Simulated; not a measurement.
A set of 12 reactions (substitution), with CCSD(T)/CBS values in kJ/mol:

```json
{"reaction": "`CC1=CC(=O)OC1=O` + `N=C(N)S` → `CSC(=N)N` + `O=C1C=CC(=O)O1`", "ΔE": "31.1"}
{"reaction": "`[CH3][SnH]([OH])[OH]` + `COB(C)O` → `COB(C)OC` + `[OH][SnH2][OH]`", "ΔE": "96.7"}
{"reaction": "`C#CCCCC` + `C[SiH](O)F` → `CCO[SiH](C)F` + `C#CCC`", "ΔE": "45.4"}
{"reaction": "`CB(O)F` + `[SiH3][SeH]` → `C[Se][SiH3]` + `OBF`", "ΔE": "57.2"}
{"reaction": "`CON` + `NB(F)F` → `CNB(F)F` + `NO`", "ΔE": "-5.6"}
{"reaction": "`CO[SiH](C)N` + `C[O][SnH]([OH])[Cl]` → `C[O][SnH]([Cl])[O]C` + `C[SiH](N)O`", "ΔE": "0.2"}
{"reaction": "`C[C](F)(Cl)[GeH3]` + HI → `CC(F)(Cl)I` + GeH₄", "ΔE": "29.1"}
{"reaction": "`FC(F)C(F)C(F)(F)C(F)F` + H–F → `FC(F)C(F)(F)F` + `FCC(F)F`", "ΔE": "1.2"}
{"reaction": "`CCCCOCCCC` + CH₃OH → `CCCCOC` + `CCCCO`", "ΔE": "-8.5"}
{"reaction": "`FC(F)(F)[O][GeH3]` + HCl → `FC(F)(F)Cl` + `[OH][GeH3]`", "ΔE": "64.9"}
{"reaction": "`CC(C)(C)N` + `CN[SiH](O)O` → `CN(C)[SiH](O)O` + `CC(C)N`", "ΔE": "41.1"}
{"reaction": "`CCC(Cl)CCl` + `C[O][GeH]([F])[SH]` → `C[O][GeH]([F])[S]C` + `CC(Cl)CCl`", "ΔE": "12.7"}
```

Computed with an electronic-structure code on PBE0-D4/def2-TZVP structures; ΔE is electronic, products minus reactants. CBS: MP2 limit from def2 TZ/QZ plus the TZ coupled-cluster correction, frozen cores. This one scheme is used for every species. DFT in def2-TZVPP. B3LYP here is the variant with VWN-RPA as its local correlation; programs differ in this. def2 core potentials past Kr. For Ge, I, Se, Sn outer-core shells are correlated without core-valence functions, which leaves a few kJ/mol of doubt a bond. Scalar relativity is left out up to krypton. One conformer a species, not always the lowest.

Problem. Give the mean, mean absolute and largest difference (level minus CCSD(T)/CBS, kJ/mol) for: PBE-D4, r2SCAN-D4, PBE0-D4, ωB97X-V, PBE, r2SCAN, PBE0, B3LYP, HF/def2-TZVPP, CCSD(T)/def2-TZVPP, HF/def2-QZVPP, MP2/def2-QZVPP, HF/CBS(def2), MP2/CBS(def2). (Best estimate.)

Solution. The calculation gave: 
```
             level  mean  mean absolute  largest
            PBE-D4  -4.5            5.2    -13.1
         r2SCAN-D4  -2.3            4.6    -15.3
           PBE0-D4  -2.2            3.7    -13.0
           ωB97X-V  -1.8            4.5    -12.7
               PBE  -5.5            6.8    -21.8
            r2SCAN  -2.8            5.2    -18.2
              PBE0  -3.2            5.1    -20.8
             B3LYP  -5.2            7.3    -27.3
     HF/def2-TZVPP  -3.4           11.6    -40.5
CCSD(T)/def2-TZVPP   0.2            2.7      5.3
     HF/def2-QZVPP  -3.7           11.5    -41.1
    MP2/def2-QZVPP   0.5            2.5      7.1
      HF/CBS(def2)  -3.7           11.5    -41.2
     MP2/CBS(def2)   0.5            3.3      9.3
```

The largest T1 diagnostic in the set is 0.017, for `O=C1C=CC(=O)O1` (customary mark 0.02).

CCSD(T)/CBS is a level of theory with its own doubt, and the functionals carry their triple-zeta basis error, so these figures describe this set and don't rank the functionals.

Wall times of runs on species here (2 to 27 atoms): PBE-D4/def2-TZVPP single point (48 runs), 0.2 to 40 s each on 2 to 5 threads, plus one NVIDIA H100 GPU for 12 of the runs; r2SCAN-D4/def2-TZVPP single point (48 runs), 0.5 to 21 s each on 2 to 5 threads, plus one NVIDIA H100 GPU for 12 of the runs; wB97X-V/def2-TZVPP single point (48 runs), 0.4 to 27 s each on 2 to 5 threads, plus one NVIDIA H100 GPU for 12 of the runs; MP2/def2-QZVPP single point (39 runs), 3.8 to 42 s each on 2 to 5 threads, plus one NVIDIA H100 GPU for 15 of the runs; PBE0-D4/def2-TZVP relaxation (48 runs), 0.65 s to 1.8 min each on 2 to 5 threads, plus one NVIDIA H100 GPU for 15 of the runs; PBE0-D4/def2-TZVP vibrational analysis (34 runs), 1.2 s to 5.1 min each on 2 to 4 threads, plus one NVIDIA H100 GPU for 3 of the runs. They ran on various AMD EPYC, Arm Neoverse and Intel Xeon processors (where recorded). Some hosts and some GPUs were shared, so the times are rough. The program was a development build.
